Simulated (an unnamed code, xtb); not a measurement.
**Relative energy of two structures of FGeH5NSn+**

Structure I: a singlet given by its coordinates. Structure II: `[F][Sn][NH2+][GeH3]`, a singlet. Both are isolated ions in the gas phase, relaxed with PBE-D3(BJ)/def2-SVP; the shapes shown needn't be the lowest conformers.

I (Å):

```xyz
9

F     0.2138   -2.1104    1.5942
Ge   -0.9497    0.1892   -0.8436
N    -1.9871   -1.0591    0.5092
Sn    1.5769   -1.1115    0.5024
H    -2.6076   -1.7176    0.0114
H    -1.3088   -1.6177    1.0943
H    -2.5877   -0.5078    1.1430
H     0.1476   -1.0915   -1.1181
H     0.1743    0.5290    0.3977
```

Close contacts (Å): F1–Sn4 2.01, Ge2–N3 2.11, Ge2–Sn4 3.14, Ge2–H8 1.71, Ge2–H9 1.71, N3–H5 1.03, N3–H6 1.06, N3–H7 1.03, Sn4–H8 2.16, Sn4–H9 2.16.

II (Å):

```yaml
atoms:
  - { symbol: F, position_ang: [-1.6596, -1.7409, -0.1112] }
  - { symbol: Ge, position_ang: [1.8108, -0.4138, -2.1673] }
  - { symbol: N, position_ang: [0.8830, -0.5010, -0.4267] }
  - { symbol: Sn, position_ang: [-1.3452, 0.1827, -0.3095] }
  - { symbol: H, position_ang: [0.7757, -1.4943, -0.1482] }
  - { symbol: H, position_ang: [1.4787, -0.0621, 0.2965] }
  - { symbol: H, position_ang: [0.7293, -0.9105, -3.1471] }
  - { symbol: H, position_ang: [2.1367, 1.0835, -2.3085] }
  - { symbol: H, position_ang: [3.0289, -1.3434, -2.0373] }
```

Question: Estimate which is lower in electronic energy at CCSD(T)/def2-SVP + ΔMP2/def2-TZVPP, and by roughly how much.

Answer: The CCSD(T)/def2-SVP + ΔMP2/def2-TZVPP calculation puts structure II lower, by 0.209 eV.

The same difference at several levels:

```tsv
level	geometry	E(II) − E(I) (eV)	departure from the last row (eV)	job, with rough time for the two
PBE-D3(BJ)/def2-SVP	PBE-D3(BJ)/def2-SVP	+0.273	+0.482	optimisation, 85 s
HF/def2-SVP	PBE-D3(BJ)/def2-SVP	−0.560	−0.351	part of the CCSD(T) run
MP2/def2-SVP	PBE-D3(BJ)/def2-SVP	−0.395	−0.186	part of the CCSD(T) run
CCSD(T)/def2-SVP	PBE-D3(BJ)/def2-SVP	−0.259	−0.050	single point
CCSD(T)/def2-SVP + ΔMP2/def2-TZVPP	PBE-D3(BJ)/def2-SVP	−0.209		single point, 42 s
```

PBE-D3(BJ)/def2-SVP puts the two in the other order. The largest departure from CCSD(T)/def2-SVP + ΔMP2/def2-TZVPP is that of PBE-D3(BJ)/def2-SVP, 0.482 eV. Levels run at GFN2-xTB geometries aren't shown. The last row adds to CCSD(T) the change of the MP2 difference between the two basis sets, here +0.050 eV.

With harmonic frequencies from PBE-D3(BJ)/def2-SVP (ideal gas, rigid rotor, one conformer each, 298.15 K, 1 atm): on the last row, ΔE + ΔZPE = −0.291 eV. A mode under 50 cm⁻¹ makes harmonic enthalpies and free energies unreliable, so none is given.

The correlated steps freeze 15 core orbitals; the filled d shell of Ge and Sn is correlated, in a basis made for valence electrons. Atoms past krypton carry core potentials in the def2 sets and no spin–orbit term is included. Codes used: unnamed code; the last row on 2 threads of Intel(R) Xeon(R) Platinum 8375C CPU @ 2.90GHz (Ice Lake) on a shared host.

Time and hardware: 12 timed runs behind this (inputs of 9 atoms), on 2 threads of Intel Xeon Platinum 8375C (Ice Lake). The machines were shared, so the times are rough. The unnamed code was a development build.
